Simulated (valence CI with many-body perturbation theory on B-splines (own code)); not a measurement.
The numbers below are computed, except where a source is named.
# Cn⁷⁹⁺: magnetic and hyperfine properties of the levels

Level of theory: relativistic CI+MBPT: five valence electrons over a frozen Dirac-Fock core [Ar] 3d10, a basis of 11 s, 11 p, 10 d, 8 f, 5 g, 2 h functions for each j, with the one-electron correlation potential Σ1, the two-electron term Σ2, the three-electron term Σ3, Breit, model QED; selected CI, second order for the rest, scaled by the run's own slope (own B-spline code, finite nucleus).

No measured spectrum was set against this ion. As an estimate, large intervals hold to a few tenths of a per cent, small ones and those within an open d or f shell to about a per cent. Among the levels kept, up to 2300 cm⁻¹ of a level comes from second order outside the variational space, and about a tenth of that is noise between levels of different J, which matters for small intervals. The start configuration was taken from a lighter ion of the sequence.

A/g_I is the dipole constant over the nuclear g factor μ/I (μ in nuclear magnetons, uniformly magnetised nucleus), B/Q the quadrupole constant per barn. Both hold the static response of the core; the bare values leave it out. Large factors of s and p1/2 electrons are usually good to 5 to 10 %; those of open d and f shells near neutrality can be off by tens of per cent, and small factors of p3/2, d and f electrons come from cancelling terms and can be off by a factor of two or in sign, in half-filled shells by more. B is blank for J = 1/2, where it vanishes, and for nearly pure S terms. Energies count from the lowest level.

Levels are named by their leading jj configuration (3d3/2^4 stands for four electrons in 3d with j = 3/2), which in mixed levels can hold well under half, so a name can repeat and another be missing. Letters in brackets count levels of one name in rising energy.

| Level | E (Ry) | g | A/g_I (MHz) | A/g_I bare | B/Q (MHz/b) | B/Q bare |
| --- | --- | --- | --- | --- | --- | --- |
| (4s^2 4p1/2^2 4p3/2) J=3/2 | 0.00 | 1.325 | 296000 | 284000 | 706000 | 691000 |
| (4s^2 4p1/2^2 4d3/2) J=3/2 | 21.97 | 0.781 | 161000 | 162000 | 136000 | 135000 |
| (4s^2 4p1/2^2 4d5/2) J=5/2 | 35.49 | 1.189 | 56300 | 56900 | 105000 | 103000 |
| (4s^2 4p1/2^2 4f5/2) J=5/2 | 58.83 | 0.843 | 32000 | 36600 | 20500 | 16300 |
| (4s^2 4p1/2^2 4f7/2) J=7/2 | 63.20 | 1.131 | 17900 | 19800 | 14600 | 7100 |
| (4s^2 4p1/2 4p3/2^2) J=3/2 | 68.97 | 1.454 | -1480000 | -1460000 | 24600 | 24100 |
| (4s^2 4p1/2 4p3/2^2) J=5/2 | 69.62 | 1.184 | 2080000 | 2030000 | 2090 | 2110 |
| (4s^2 4p1/2 4p3/2^2) J=1/2 | 70.53 | 0.643 | 9210000 | 9000000 |  |  |
| (4s 4p1/2^2 4p3/2^2) J=5/2 | 84.64 | 1.453 | 4370000 | 4260000 | 70000 | 68600 |
| (4s 4p1/2^2 4p3/2^2) J=1/2 | 86.65 | 1.996 | 2.03e+07 | 1.98e+07 |  |  |
| (4s 4p1/2^2 4p3/2^2) J=3/2 | 86.76 | 1.177 | -3600000 | -3520000 | -44800 | -43900 |
| (4s^2 4p1/2 4p3/2 4d3/2) J=5/2 [a] | 90.74 | 0.957 | 1560000 | 1530000 | -59400 | -57500 |
| (4s^2 4p1/2 4p3/2 4d3/2) J=3/2 [a] | 90.89 | 0.884 | 1490000 | 1460000 | -417000 | -407000 |
| (4s^2 4p1/2 4p3/2 4d3/2) J=1/2 [a] | 90.89 | 0.190 | 3990000 | 3920000 |  |  |
| (4s^2 4p1/2 4p3/2 4d3/2) J=7/2 | 91.45 | 1.003 | 1510000 | 1470000 | 831000 | 815000 |
| (4s^2 4p1/2 4p3/2 4d3/2) J=5/2 [b] | 93.44 | 1.133 | -537000 | -526000 | 764000 | 748000 |
| (4s^2 4p1/2 4p3/2 4d3/2) J=3/2 [b] | 93.77 | 1.181 | -91300 | -91800 | 58900 | 56900 |
| (4s^2 4p1/2 4p3/2 4d3/2) J=1/2 [b] | 93.86 | 1.666 | 3140000 | 3050000 |  |  |
| (4s^2 4p1/2 4p3/2 4d5/2) J=7/2 [a] | 103.22 | 1.302 | -859000 | -841000 | 762000 | 745000 |
| (4s^2 4p1/2 4p3/2 4d5/2) J=9/2 | 103.97 | 1.173 | 1150000 | 1130000 | 806000 | 788000 |
| (4s^2 4p1/2 4p3/2 4d5/2) J=3/2 [a] | 104.19 | 1.315 | -1730000 | -1690000 | -289000 | -283000 |
| (4s^2 4p1/2 4p3/2 4d5/2) J=5/2 [a] | 104.44 | 1.098 | 1790000 | 1750000 | -512000 | -501000 |
| (4s^2 4p1/2 4p3/2 4d5/2) J=5/2 [b] | 105.57 | 1.295 | -1010000 | -984000 | -27700 | -27100 |
| (4s^2 4p1/2 4p3/2 4d5/2) J=7/2 [b] | 105.84 | 1.134 | 1420000 | 1390000 | -73700 | -72100 |
| (4s^2 4p1/2 4p3/2 4d5/2) J=3/2 [b] | 106.18 | 0.935 | 2960000 | 2890000 | 71200 | 69700 |
| (4s^2 4p1/2 4p3/2 4d5/2) J=1/2 | 106.31 | 1.218 | -3060000 | -2980000 |  |  |
| (4s 4p1/2^2 4p3/2 4d3/2) J=5/2 [a] | 106.36 | 1.231 | 3310000 | 3230000 | 245000 | 239000 |
| (4s 4p1/2^2 4p3/2 4d3/2) J=3/2 [a] | 106.42 | 1.232 | 1440000 | 1400000 | 16500 | 15400 |
| (4s 4p1/2^2 4p3/2 4d3/2) J=1/2 [a] | 106.48 | 2.255 | 1.08e+07 | 1.05e+07 |  |  |
| (4s 4p1/2^2 4p3/2 4d3/2) J=7/2 | 107.10 | 1.205 | 3180000 | 3100000 | 823000 | 806000 |
| (4s 4p1/2^2 4p3/2 4d3/2) J=3/2 [b] | 108.29 | 1.006 | 1750000 | 1710000 | -376000 | -367000 |
| (4s 4p1/2^2 4p3/2 4d3/2) J=5/2 [b] | 108.82 | 0.925 | -1600000 | -1560000 | 478000 | 469000 |
| (4s 4p1/2^2 4p3/2 4d3/2) J=1/2 [b] | 108.95 | 0.539 | 3550000 | 3470000 |  |  |
| (4s^2 4p1/2 4d3/2^2) J=5/2 | 113.22 | 0.757 | 1880000 | 1840000 | 36700 | 35900 |
| (4s^2 4p1/2 4d3/2^2) J=1/2 | 115.70 | 0.640 | 9150000 | 8940000 |  |  |
| (4s^2 4p1/2 4d3/2^2) J=3/2 | 116.29 | 0.805 | -1650000 | -1600000 | -16100 | -15800 |
| (4s 4p1/2^2 4p3/2 4d5/2) J=9/2 | 118.63 | 1.325 | 2450000 | 2390000 | 808000 | 790000 |
| (4s 4p1/2^2 4p3/2 4d5/2) J=5/2 [a] | 119.92 | 1.358 | 3970000 | 3880000 | -411000 | -402000 |
| (4s 4p1/2^2 4p3/2 4d5/2) J=7/2 [a] | 120.52 | 1.254 | 1020000 | 993000 | 445000 | 435000 |
| (4s 4p1/2^2 4p3/2 4d5/2) J=3/2 [a] | 120.74 | 1.108 | -2640000 | -2570000 | -405000 | -396000 |

A run of the calculation behind this needed 4.4 min (wall time) on one thread of Arm Neoverse V2. The host was shared with other jobs.
